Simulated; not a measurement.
All-electron atom: the protactinium ion Pa88+ in [He] 2s1.

All-electron calculation, Dirac Kohn-Sham, BLYP, spin-unpolarised, spherical densities, finite nucleus; Fermi nuclear charge, rms radius 5.6995 fm. Program: a radial shooting solver on a logarithmic mesh with Libxc functionals.

Energy parts (hartree):
| part | energy |
|---|---|
| total | -10572.6500 |
| kinetic | 14127.5445 |
| electron-nucleus | -24814.1270 |
| Hartree | 195.5446 |
| exchange-correlation | -81.6121 |

Orbitals (lengths in bohr, moments of r in powers of bohr):
| orbital | occ. | eigenvalue (hartree) | <r^4> | small-component weight |
|---|---|---|---|---|
| 1s1/2 | 2 | -4614.142 | 2.031e-07 | 1.25e-01 |
| 2s1/2 | 1 | -1170.355 | 0.00002360 | 3.15e-02 |

The highest occupied level is 2s1/2 at -31847 eV. The electron density at the nucleus is 5.04e+06 e/bohr^3.

The calculation behind this took 0.03 s of wall time on one thread (processor not recorded).
